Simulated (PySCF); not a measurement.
Molecule: SMILES FC(F)(F)CBr, C₂H₂BrF₃.

Geometry:
| atom | x (Å) | y (Å) | z (Å) |
| --- | --- | --- | --- |
| F1 | 1.447 | -0.198 | 0.935 |
| C2 | 0.742 | 0.088 | -0.155 |
| F3 | 0.971 | 1.358 | -0.475 |
| F4 | 1.201 | -0.676 | -1.153 |
| C5 | -0.732 | -0.196 | 0.031 |
| Br6 | -1.512 | 0.841 | 1.449 |
| H7 | -0.859 | -1.258 | 0.269 |
| H8 | -1.259 | 0.041 | -0.901 |

Geometry PBE0-D3(BJ)/def2-SVP throughout; GIAO in PySCF, gas phase, one conformer, non-relativistic; equivalent atoms averaged; functional PBE0.

Problem. How do the shifts δ (against CFCl3, TMS, HBr at the same level) depend on the basis set? (ppm; last column core-seconds on shared hosts with different chips, so compare them loosely)

Solution. 
```
  basis set  functions  F1/F3/F4     C2    C5    Br6  H7/H8  core-s
     STO-3G         45     -93.7   94.7  28.1   96.3   1.44     2.3
   pcSseg-0         74     -85.1  146.5  40.1  164.1   3.44     5.9
      6-31G         76     -92.8  128.1  35.4  134.7   3.17     4.5
     6-31G*        106     -83.9  121.7  37.2  128.7   3.19     6.4
    cc-pVDZ        107     -79.7  125.1  39.8  180.1   3.05     6.8
   def2-SVP        112     -68.9  126.0  37.1  184.3   3.07     6.4
   pcSseg-1        136     -83.0  129.0  39.7  212.6   3.41      19
aug-cc-pVDZ        169     -77.9  124.7  39.7  196.6   3.51      19
  def2-TZVP        215     -79.7  131.6  39.9  198.4   3.42      17
    cc-pVTZ        221     -79.1  130.4  39.4  204.6   3.43      28
   pcSseg-2        271     -81.9  133.9  40.7  224.0   3.48      34
```

Problem. Which nucleus moves most, in ppm?

Solution. Br6 (bromine bonded to C): from 96.3 ppm with STO-3G to 224.0 ppm with pcSseg-2. The smallest spread is 2.06 ppm, at H7/H8. Proton shifts span only some 12 ppm, so a few tenths of a ppm matter as much there as several ppm in carbon.

Problem. Taking the largest basis, pcSseg-2 (271 functions), as the yardstick, rank the others by their worst heavy-atom deviation.

Solution. pcSseg-1 11.3 ppm (136 functions), cc-pVTZ 19.4 ppm (221 functions), def2-TZVP 25.6 ppm (215 functions), aug-cc-pVDZ 27.4 ppm (169 functions), def2-SVP 39.7 ppm (112 functions), cc-pVDZ 43.9 ppm (107 functions), pcSseg-0 59.8 ppm (74 functions), 6-31G 89.3 ppm (76 functions), 6-31G* 95.3 ppm (106 functions), STO-3G 127.7 ppm (45 functions).

Relativistic effects, spin–orbit coupling among them, are left out; they matter for Br and for the light atoms bonded to it.

A small basis that lands close on one nucleus may do so by chance; judge by the trend and by all nuclei.

Hardware for the timed runs behind this: one thread of various Arm Neoverse and Intel Xeon processors (where recorded). Some machines were shared with other jobs.
